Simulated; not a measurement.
`C[O][Zn][O][SiH3]` + `C=C(O)Cl` → `C=C(Cl)O[SiH3]` + `C[O][Zn][OH]`  (ligand exchange at the Si–O bond)

Computed with an electronic-structure code on PBE0-D4/def2-TZVP structures; ΔE is electronic, products minus reactants. CCSD(T)/CBS is the MP2 limit (def2-TZVPP, def2-QZVPP) plus CCSD(T) − MP2 in def2-TZVPP, frozen cores. DFT in def2-TZVPP. B3LYP here is the variant with VWN-RPA as its local correlation; programs differ in this. Scalar relativity is left out up to krypton. One conformer a species, not always the lowest.

| level | ΔE (kcal/mol) | difference from CCSD(T)/CBS |
| --- | --- | --- |
| PBE-D4 | 3.0 | -1.7 |
| r2SCAN-D4 | 4.4 | -0.3 |
| PBE0-D4 | 4.6 | -0.1 |
| B3LYP-D4 | 3.9 | -0.8 |
| ωB97X-V | 5.0 | 0.3 |
| ωB97M-V | 4.6 | -0.1 |
| B2PLYP | 5.0 | 0.3 |
| PBE | 3.7 | -1.0 |
| r2SCAN | 4.6 | -0.1 |
| PBE0 | 5.2 | 0.5 |
| B3LYP | 5.0 | 0.3 |
| HF/def2-TZVPP | 8.8 | 4.1 |
| MP2/def2-TZVPP | 4.8 | 0.1 |
| SCS-MP2/def2-TZVPP | 5.4 | 0.7 |
| CCSD/def2-TZVPP | 5.9 | 1.2 |
| CCSD(T)/def2-TZVPP | 5.3 | 0.6 |
| HF/def2-QZVPP | 8.8 | 4.1 |
| MP2/def2-QZVPP | 4.4 | -0.3 |
| SCS-MP2/def2-QZVPP | 5.1 | 0.4 |
| HF/CBS(def2) | 8.8 | 4.1 |
| MP2/CBS(def2) | 4.2 | -0.5 |
| CCSD/CBS(def2) | 5.3 | 0.6 |
| CCSD(T)/CBS | 4.7 | 0 |

Largest T1 diagnostic among the species: 0.017.

The D4 term adds −1.1 kcal/mol with B3LYP and −0.6 kcal/mol with PBE0; it sums over pairs of atoms, weighted by their polarisabilities, and B3LYP, whose exchange is more repulsive, gets the larger term. In def2-TZVPP, CCSD(T) changes the Hartree–Fock value by −3.5 kcal/mol (the triples alone add −0.6 kcal/mol) and MP2 by −4.0 kcal/mol. From PBE to PBE0 (25 % exact exchange), in def2-TZVPP and without D4, ΔE moves by +1.5 kcal/mol.

Wall-clock times of runs on species here (7 to 11 atoms): PBE-D4/def2-TZVPP single point (4 runs), 1.2 to 2.8 s each on 2 to 4 threads, plus one NVIDIA H100 GPU for one of the runs; CCSD(T)/def2-TZVPP single point (2 runs), 20 s to 1.9 min each on 2 to 4 threads. They ran on various AMD EPYC, Arm Neoverse and Intel Xeon processors. The hosts and some GPUs were shared, so the times are rough. The program was a development build.
